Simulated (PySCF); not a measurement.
CH3Cl3SSi, singlet, at a GFN2-xTB geometry; B3LYP/6-31G, SS(V)PE(toluene) in PySCF.

The PySCF input:
```python
from pyscf import gto, scf, dft, solvent

mol = gto.Mole()
mol.atom = '''
    C    -2.63252415   -0.40098865   -0.66022730
    S    -1.41468916    0.94467016   -0.86020306
    Si    0.30727917    0.05606318    0.07300453
    Cl    0.79985227   -1.66801084   -0.86595570
    Cl    1.81127530    1.38000439   -0.04544998
    Cl   -0.09652998   -0.39188737    2.00511016
    H    -3.55543297   -0.04302714   -1.10267326
    H    -2.77860150   -0.60623779    0.39485521
    H    -2.28586159   -1.28621496   -1.18260891
'''
mol.basis = '6-31g'
mol.verbose = 4
mol.build()

mf = dft.RKS(mol)
mf.xc = 'b3lyp'
mf = mf.PCM()
mf.with_solvent.method = 'SS(V)PE'
mf.with_solvent.eps = 2.3741
mf.kernel()
```

### Question
Predict the main parts of the log of this PySCF run.

### Answer

```
PySCF version 2.14.0

[INPUT] verbose = 4
[INPUT] num. atoms = 9
[INPUT] num. electrons = 90
[INPUT] charge = 0
[INPUT] spin (= nelec alpha-beta = 2S) = 0
[INPUT] symmetry False subgroup None
[INPUT] Mole.unit = angstrom
[INPUT] Symbol           X                Y                Z      unit          X                Y                Z       unit  Magmom
[INPUT]  1 C     -2.632524150000  -0.400988650000  -0.660227300000 AA   -4.974749659803  -0.757758727559  -1.247648776961 Bohr   0.0
[INPUT]  2 S     -1.414689160000   0.944670160000  -0.860203060000 AA   -2.673375063791   1.785167880449  -1.625548194913 Bohr   0.0
[INPUT]  3 Si     0.307279170000   0.056063180000   0.073004530000 AA    0.580673475084   0.105944055872   0.137958567553 Bohr   0.0
[INPUT]  4 Cl     0.799852270000  -1.668010840000  -0.865955700000 AA    1.511501730412  -3.152083660406  -1.636419109006 Bohr   0.0
[INPUT]  5 Cl     1.811275300000   1.380004390000  -0.045449980000 AA    3.422814253189   2.607830347797  -0.085888014567 Bohr   0.0
[INPUT]  6 Cl    -0.096529980000  -0.391887370000   2.005110160000 AA   -0.182415225010  -0.740559800976   3.789109051983 Bohr   0.0
[INPUT]  7 H     -3.555432970000  -0.043027140000  -1.102673260000 AA   -6.718794567549  -0.081309510523  -2.083750466281 Bohr   0.0
[INPUT]  8 H     -2.778601500000  -0.606237790000   0.394855210000 AA   -5.250795844306  -1.145623389462   0.746168205758 Bohr   0.0
[INPUT]  9 H     -2.285861590000  -1.286214960000  -1.182608910000 AA   -4.319652363763  -2.430594011718  -2.234806952370 Bohr   0.0

nuclear repulsion = 637.338850571036
number of shells = 46
number of NR pGTOs = 264
number of NR cGTOs = 80
basis = 6-31g
ecp = {}

******** <class 'pyscf.solvent._attach_solvent.PCMRKS'> ********
method = PCMRKS
initial guess = minao
damping factor = 0
level_shift factor = 0
DIIS = <class 'pyscf.scf.diis.CDIIS'>
diis_start_cycle = 1
diis_space = 8
diis_damp = 0
SCF conv_tol = 1e-09
SCF conv_tol_grad = None
SCF max_cycles = 50
direct_scf = True
direct_scf_tol = 1e-13
XC library pyscf.dft.libxc version 7.1.2
    S. Lehtola, C. Steigemann, M. J. T. Oliveira, and M. A. L. Marques,  SoftwareX 7, 1–5 (2018)
XC functionals = b3lyp
    P. J. Stephens, F. J. Devlin, C. F. Chabalowski, and M. J. Frisch,  J. Phys. Chem. 98, 11623 (1994)
radial grids:
    Treutler-Ahlrichs [JCP 102, 346 (1995); DOI:10.1063/1.469408] (M4) radial grids

becke partition: Becke, JCP 88, 2547 (1988); DOI:10.1063/1.454033
pruning grids: <function nwchem_prune>
grids dens level: 3
symmetrized grids: False
atomic radii adjust function: <function treutler_atomic_radii_adjust>
small_rho_cutoff = 0
******** <class 'pyscf.solvent.pcm.PCM'> (In testing) ********

WARN: PCM is an experimental feature. It is still in testing.
Features and APIs may be changed in the future.

lebedev_order = 29 (302 grids per sphere)
eps = 2.3741
frozen = False
Set gradient conv threshold to 3.16228e-05
Initial guess from minao.
tot grids = 138248
PCM E_diel = -0.000135042336470426
Solvent Energy = -0.000135042336470426
init E= -2108.9848165323
  HOMO = -0.277472109164072  LUMO = -0.0379859365728386  gap/eV = 6.51675
PCM E_diel = -0.00627891664072432
Solvent Energy = -0.00627891664072432
cycle= 1 E= -2108.07630457962  delta_E= 0.909  |g|= 0.52  |ddm|=  3.2
  HOMO = -0.263447156761077  LUMO = -0.0878814224862476  gap/eV = 4.77739
PCM E_diel = -0.00361311766664047
Solvent Energy = -0.00361311766664047
cycle= 2 E= -2108.03814575927  delta_E= 0.0382  |g|= 0.636  |ddm|= 2.36
  HOMO = -0.274448599520976  LUMO = -0.0505828760450768  gap/eV = 6.09170
PCM E_diel = -0.00289785190089307
Solvent Energy = -0.00289785190089307
cycle= 3 E= -2108.18620312018  delta_E= -0.148  |g|= 0.0146  |ddm|= 1.29
  HOMO = -0.273120674271214  LUMO = -0.0513175072797187  gap/eV = 6.03557
PCM E_diel = -0.00298660195221098
Solvent Energy = -0.00298660195221098
cycle= 4 E= -2108.18623723045  delta_E= -3.41e-05  |g|= 0.0125  |ddm|= 0.0554
  HOMO = -0.2742342818337  LUMO = -0.050683637433383  gap/eV = 6.08312
PCM E_diel = -0.00296549895186986
Solvent Energy = -0.00296549895186986
cycle= 5 E= -2108.18628689374  delta_E= -4.97e-05  |g|= 0.00141  |ddm|= 0.0205
  HOMO = -0.27402685659376  LUMO = -0.0504380003796545  gap/eV = 6.08416
PCM E_diel = -0.00296538315215558
Solvent Energy = -0.00296538315215558
cycle= 6 E= -2108.18628752142  delta_E= -6.28e-07  |g|= 0.00032  |ddm|= 0.0029
  HOMO = -0.274050865665012  LUMO = -0.0504976530397456  gap/eV = 6.08319
PCM E_diel = -0.00296425617948097
Solvent Energy = -0.00296425617948097
cycle= 7 E= -2108.18628755313  delta_E= -3.17e-08  |g|= 9.81e-05  |ddm|= 0.000645
  HOMO = -0.274065419961122  LUMO = -0.0505026565332078  gap/eV = 6.08345
PCM E_diel = -0.00296462475482714
Solvent Energy = -0.00296462475482714
cycle= 8 E= -2108.18628755604  delta_E= -2.91e-09  |g|= 2.31e-05  |ddm|= 0.000184
  HOMO = -0.274060618232018  LUMO = -0.0505000892845759  gap/eV = 6.08339
PCM E_diel = -0.00296460732944301
Solvent Energy = -0.00296460732944301
cycle= 9 E= -2108.18628755622  delta_E= -1.86e-10  |g|= 1.79e-06  |ddm|= 4.55e-05
  HOMO = -0.274061131292481  LUMO = -0.0505002166724078  gap/eV = 6.08340
PCM E_diel = -0.00296460309758655
Solvent Energy = -0.00296460309758655
Extra cycle  E= -2108.18628755623  delta_E= -5.91e-12  |g|= 1.98e-06  |ddm|= 7.6e-06
converged SCF energy = -2108.18628755623
```
